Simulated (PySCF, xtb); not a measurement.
Al(Cl)3(OH2) (AlCl3H2O), SMILES O.[Cl][Al]([Cl])[Cl] (of its parts, which are bonded in the computed structure), neutral, multiplicity 1.

Harmonic wavenumbers (cm⁻¹) from xtb with GFN2-xTB at its own minimum, in rising order: 22, 98, 110, 124, 128, 184, 204, 278, 343, 371, 555, 568, 1405, 3527, 3532.

**Question.** What does PBE-D3(BJ)/def2-SVP (PySCF) give at its own minimum? (Estimate from the structure and the level; the computed values follow.)

**Answer.** 112, 115, 141, 160, 191, 261, 369, 445, 512, 525, 622, 696, 1544, 3584, 3675. Paired by order, the mean absolute difference is 100 cm⁻¹ and the zero-point energies are 16.4 and 18.5 kcal/mol.
